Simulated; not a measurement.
Computed with an electronic-structure code on PBE0-D4/def2-TZVP structures; ΔE is electronic, products minus reactants. CCSD(T)/CBS is the MP2 limit (def2-TZVPP, def2-QZVPP) plus CCSD(T) − MP2 in def2-TZVPP, frozen cores. Functionals use def2-TZVPP. B3LYP here is the variant with VWN-RPA as its local correlation; programs differ in this. HSE06 is defined as in plane-wave codes. Scalar relativity is left out up to krypton. One conformer a species, not always the lowest.

`CC1=CC(C)=[O+][Zn-]([Cl])[O]1` + `CCOB(Cl)Cl` → `CC[O][Zn][Cl]` + `CC1=CC(C)=[O+][B-](Cl)(Cl)O1`  (redistribution)

`CC1=CC(C)=[O+][Zn-]([Cl])[O]1`:

Cartesian coordinates in Å:
```
C 2.374 0.025 -1.102
C 1.197 -0.259 -0.224
C -0.016 0.392 -0.472
C -1.196 0.229 0.259
C -2.415 1.002 -0.134
O -1.346 -0.537 1.263
Zn 0.065 -1.635 1.969
Cl 0.118 -2.987 3.599
O 1.410 -1.099 0.706
H 2.715 -0.910 -1.554
H 3.196 0.398 -0.486
H 2.149 0.747 -1.885
H -0.043 1.082 -1.303
H -2.243 1.646 -0.994
H -3.223 0.301 -0.357
H -2.743 1.605 0.716
```

`CCOB(Cl)Cl`:

Z-matrix (Å, degrees):
```
C
C 1 1.508
H 1 1.091 2 110.7
H 1 1.092 2 110.9 3 -120.7
H 1 1.092 2 109.8 3 119.7
O 2 1.428 1 110.7 3 56.5
H 2 1.093 1 111.2 3 178.6
H 2 1.091 1 111.1 3 -60.5
B 6 1.330 2 125.0 1 91.2
Cl 9 1.764 6 123.0 2 1.5
Cl 9 1.753 6 118.3 2 -178.6
```

`CC[O][Zn][Cl]`:

Cartesian coordinates in Å:
```
C 0.881 -1.327 -0.190
C 0.457 0.099 0.075
O -0.942 0.194 -0.067
Zn -1.913 1.651 0.142
Cl -3.187 3.286 0.355
H 0.397 -2.005 0.516
H 0.597 -1.627 -1.201
H 1.964 -1.432 -0.087
H 0.773 0.392 1.086
H 0.972 0.770 -0.628
```

`CC1=CC(C)=[O+][B-](Cl)(Cl)O1`:

```xyz
17

C     0.730    1.430   -2.093
C     0.251    0.463   -1.076
C     0.210    0.750    0.280
C    -0.092   -0.277    1.162
C     0.003   -0.132    2.634
O    -0.451   -1.437    0.751
B    -0.795   -1.683   -0.678
Cl   -2.605   -1.427   -0.871
Cl   -0.231   -3.341   -1.140
O    -0.100   -0.682   -1.536
H     1.524    0.968   -2.684
H     1.090    2.351   -1.641
H    -0.091    1.653   -2.779
H     0.517    1.717    0.647
H     0.400    0.839    2.923
H     0.633   -0.929    3.036
H    -0.993   -0.264    3.064
```

```tsv
level	ΔE (kJ/mol)	difference from CCSD(T)/CBS
PBE-D4	70.2	-13.0
revPBE-D4	68.1	-15.1
BLYP-D4	77.0	-6.2
r2SCAN-D4	80.3	-2.9
B97M-V	78.3	-4.9
PBE0-D4	75.9	-7.3
B3LYP-D4	82.2	-1.0
r2SCANh-D4	81.8	-1.4
r2SCAN0-D4	83.7	0.5
HSE06-D4	75.6	-7.6
BHLYP-D4	90.6	7.4
CAM-B3LYP-D4	81.5	-1.7
ωB97X-V	78.9	-4.3
ωB97M-V	78.8	-4.4
B2PLYP	83.8	0.6
PBE-QIDH	79.0	-4.2
PBE	72.4	-10.8
revPBE	75.2	-8.0
BLYP	81.5	-1.7
r2SCAN	81.2	-2.0
PBE0	77.8	-5.4
r2SCANh	82.7	-0.5
r2SCAN0	84.6	1.4
HSE06	77.4	-5.8
BHLYP	92.6	9.4
CAM-B3LYP	83.5	0.3
LC-ωPBE	75.1	-8.1
HF/def2-SVP	127.6	44.4
CCSD/def2-SVP	116.7	33.5
CCSD(T)/def2-SVP	115.9	32.7
HF/def2-TZVPP	110.8	27.6
MP2/def2-TZVPP	75.2	-8.0
CCSD/def2-TZVPP	86.7	3.5
CCSD(T)/def2-TZVPP	84.1	0.9
HF/def2-QZVPP	110.8	27.6
MP2/def2-QZVPP	74.7	-8.5
SCS-MP2/def2-QZVPP	81.2	-2.0
HF/CBS(def2)	110.8	27.6
MP2/CBS(def2)	74.3	-8.9
CCSD/CBS(def2)	85.8	2.6
CCSD(T)/CBS	83.2	0
```

Largest T1 diagnostic among the species: 0.016.

From PBE to PBE0 (25 % exact exchange), in def2-TZVPP and without D4, ΔE moves by +5.5 kJ/mol. In def2-TZVPP, CCSD(T) changes the Hartree–Fock value by −26.7 kJ/mol (the triples alone add −2.7 kJ/mol) and MP2 changes it by −35.5 kJ/mol.

CCSD(T)/CBS has its own doubt, a few kJ/mol, so smaller differences from it don't rank the levels.

Wall times of runs on species here (10 to 17 atoms): BLYP-D4/def2-TZVPP single point (4 runs), 2.8 to 14 s each on 2 to 5 threads, plus one NVIDIA H100 GPU for 2 of the runs; CAM-B3LYP-D4/def2-TZVPP single point (4 runs), 5.5 to 28 s each on 2 to 5 threads, plus one NVIDIA H100 GPU for 2 of the runs; BHLYP-D4/def2-TZVPP single point (4 runs), 5 to 98 s each on 2 to 5 threads, plus one NVIDIA H100 GPU for 2 of the runs; wB97X-V/def2-TZVPP single point (4 runs), 6.5 to 55 s each on 2 to 5 threads, plus one NVIDIA H100 GPU for 2 of the runs; CCSD(T)/def2-SVP single point (2 runs), 15 to 24 s each on 2 to 5 threads, plus one NVIDIA H100 GPU for one of the runs; PBE0-D4/def2-TZVP vibrational analysis (2 runs), 3.3 to 3.4 min each on 4 threads, plus one NVIDIA H100 GPU for one of the runs. They ran on AMD EPYC 7R13 or Arm Neoverse V1 (where recorded). Some hosts and some GPUs were shared, and the program was a development build.
